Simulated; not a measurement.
Species: Lr5+. Configuration: [Rn] 5f11 6d1 (not the ground configuration). Method: scalar-relativistic Kohn-Sham, PBEsol, spin-polarised, spherical densities, finite nucleus; open shells are filled with parallel spins first (spin-orbit coupling, left out, can overturn this in heavy ions); Fermi nuclear charge, rms radius 5.95 fm (estimated from 0.836 A^(1/3) + 0.57 fm); computed with a radial shooting solver on a logarithmic mesh with Libxc functionals.

Unscreened Slater integrals over Kohn-Sham orbitals (cm^-1). They are taken over the spin-up orbitals.

\begin{tabular}{lr}
integral & value \\ \hline
F0(6d,6d) & 107110 \\
F2(6d,6d) & 58663 \\
F4(6d,6d) & 39934 \\
F0(6d,5f) & 130430 \\
F2(6d,5f) & 43190 \\
F4(6d,5f) & 22639 \\
G1(6d,5f) & 18300 \\
G3(6d,5f) & 15621 \\
G5(6d,5f) & 12367 \\
F0(6d,6p) & 120170 \\
F2(6d,6p) & 60866 \\
G1(6d,6p) & 68704 \\
G3(6d,6p) & 43716 \\
F0(6d,6s) & 126190 \\
G2(6d,6s) & 34639 \\
F0(5f,5f) & 218930 \\
F2(5f,5f) & 110780 \\
F4(5f,5f) & 73243 \\
F6(5f,5f) & 54145 \\
F0(5f,6p) & 164580 \\
F2(5f,6p) & 69918 \\
G2(5f,6p) & 39061 \\
G4(5f,6p) & 30147 \\
F0(5f,6s) & 189960 \\
G3(5f,6s) & 54525 \\
F0(6p,6p) & 142800 \\
F2(6p,6p) & 78735 \\
F0(6p,6s) & 155420 \\
G1(6p,6s) & 95208 \\
F0(6s,6s) & 174310 \\
\end{tabular}

Derived for the open shells (J is the average intra-shell exchange parameter used in DFT+U). 5f: F4/F2 = 0.661, F6/F2 = 0.489, J = (286 F2 + 195 F4 + 250 F6)/6435 = 9247 cm^-1. 6d: Racah B = F2/49 - 5 F4/441 = 744.4 cm^-1, C = 35 F4/441 = 3169 cm^-1, C/B = 4.26, F4/F2 = 0.681, J = (F2 + F4)/14 = 7043 cm^-1.

Run time: the run behind this took 1.1 s (wall time) on one thread (processor not recorded).
